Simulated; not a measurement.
Consider the ligand exchange at the Si–N bond: `C=N[SiH](N)Cl` + NH₃ → `N[SiH](N)Cl` + `C=N`.

Gas-phase electronic energies from the program, PBE0-D4/def2-TZVP geometries. CCSD(T)/CBS adds triple-zeta CCSD(T) − MP2 to the extrapolated MP2 energy (def2 sets, frozen cores). This one scheme is used for every species. Functionals use def2-TZVPP. B3LYP here is the variant with VWN-RPA as its local correlation; programs differ in this. Each species was taken in one conformer, which may not be the lowest.

`C=N[SiH](N)Cl`:

Z-matrix (Å, degrees):
```
Si
N 1 1.728
Cl 1 2.067 2 110.8
N 1 1.698 2 113.6 3 119.1
H 1 1.476 2 106.1 3 -118.8
C 2 1.256 1 128.2 3 3.0
H 4 1.007 1 120.1 2 -85.2
H 4 1.007 1 120.4 2 62.1
H 6 1.096 2 120.3 1 180.0
H 6 1.100 2 123.7 1 -0.1
```

NH₃:

Z-matrix (Å, degrees):
```
N
H 1 1.013
H 1 1.013 2 107.1
H 1 1.013 2 107.1 3 -114.5
```

`N[SiH](N)Cl`:

Z-matrix (Å, degrees):
```
Si
N 1 1.697
Cl 1 2.073 2 116.7
N 1 1.699 2 107.9 3 116.3
H 1 1.482 2 105.8 3 -115.6
H 2 1.007 1 120.2 3 82.6
H 2 1.008 1 120.5 3 -65.1
H 4 1.005 1 121.2 2 -154.5
H 4 1.006 1 120.9 2 52.5
```

`C=N`:

Z-matrix (Å, degrees):
```
C
N 1 1.261
H 1 1.096 2 124.9
H 1 1.092 2 118.8 3 -180.0
H 2 1.021 1 111.0 3 -0.0
```

```json
{"level": "PBE0-D4", "ΔE (kcal/mol)": "-4.1", "difference from CCSD(T)/CBS": "0.3"}
{"level": "BHLYP-D4", "ΔE (kcal/mol)": "-4.2", "difference from CCSD(T)/CBS": "0.2"}
{"level": "CAM-B3LYP-D4", "ΔE (kcal/mol)": "-4.5", "difference from CCSD(T)/CBS": "-0.1"}
{"level": "ωB97X-V", "ΔE (kcal/mol)": "-4.5", "difference from CCSD(T)/CBS": "-0.1"}
{"level": "PBE", "ΔE (kcal/mol)": "-4.2", "difference from CCSD(T)/CBS": "0.2"}
{"level": "B3LYP", "ΔE (kcal/mol)": "-4.7", "difference from CCSD(T)/CBS": "-0.3"}
{"level": "BHLYP", "ΔE (kcal/mol)": "-5.0", "difference from CCSD(T)/CBS": "-0.6"}
{"level": "LC-ωPBE", "ΔE (kcal/mol)": "-5.4", "difference from CCSD(T)/CBS": "-1.0"}
{"level": "RPA@PBE/def2-TZVPP", "ΔE (kcal/mol)": "-4.8", "difference from CCSD(T)/CBS": "-0.4"}
{"level": "MP2/def2-SVP", "ΔE (kcal/mol)": "-4.5", "difference from CCSD(T)/CBS": "-0.1"}
{"level": "CCSD/def2-SVP", "ΔE (kcal/mol)": "-5.4", "difference from CCSD(T)/CBS": "-1.0"}
{"level": "CCSD(T)/def2-SVP", "ΔE (kcal/mol)": "-5.0", "difference from CCSD(T)/CBS": "-0.6"}
{"level": "HF/def2-TZVPP", "ΔE (kcal/mol)": "-5.4", "difference from CCSD(T)/CBS": "-1.0"}
{"level": "CCSD(T)/def2-TZVPP", "ΔE (kcal/mol)": "-4.6", "difference from CCSD(T)/CBS": "-0.2"}
{"level": "HF/def2-QZVPP", "ΔE (kcal/mol)": "-5.4", "difference from CCSD(T)/CBS": "-1.0"}
{"level": "MP2/def2-QZVPP", "ΔE (kcal/mol)": "-3.8", "difference from CCSD(T)/CBS": "0.6"}
{"level": "CCSD(T)/CBS", "ΔE (kcal/mol)": "-4.4", "difference from CCSD(T)/CBS": "0"}
```

Problem. What do rigid-rotor, harmonic-oscillator terms from PBE0-D4/def2-TZVP frequencies (298.15 K, 1 bar) make of the CCSD(T)/CBS value? (An estimate is asked.)

Solution. The calculation gave: ΔZPE = +0.8 kcal/mol, ΔH = -4.2 kcal/mol, ΔS = 6 J/(mol·K), ΔG = -4.6 kcal/mol.

Largest T1 diagnostic among the species: 0.012.

The D4 term adds +0.9 kcal/mol with B3LYP and +0.6 kcal/mol with PBE0; it sums over pairs of atoms, weighted by their polarisabilities, and B3LYP, whose exchange is more repulsive, gets the larger term. Leaving LDA and LC-ωPBE aside and taking each functional with its dispersion term where it has one, the values, not all of them listed here, spread over 1.3 kcal/mol, from ωB97X-V to BLYP-D4.

CCSD(T)/CBS has its own doubt, a few kJ/mol and more with outer-core shells, so smaller differences from it don't rank the levels.

Wall times of runs on species here (4 to 10 atoms): BLYP-D4/def2-TZVPP single point (4 runs), 0.46 to 2.9 s each; PBE0-D4/def2-TZVPP single point (4 runs), 0.46 to 5.5 s each; CAM-B3LYP-D4/def2-TZVPP single point (4 runs), 0.56 to 4.7 s each; wB97X-V/def2-TZVPP single point (4 runs), 1.9 to 12 s each; MP2/def2-QZVPP single point (2 runs), 20 to 30 s each; PBE0-D4/def2-TZVP vibrational analysis (4 runs), 7.5 s to 2.4 min each. They ran on 2 to 4 threads of AMD EPYC 7R13 or Arm Neoverse V2 (where recorded). Some hosts were shared with other jobs. The program was a development build.
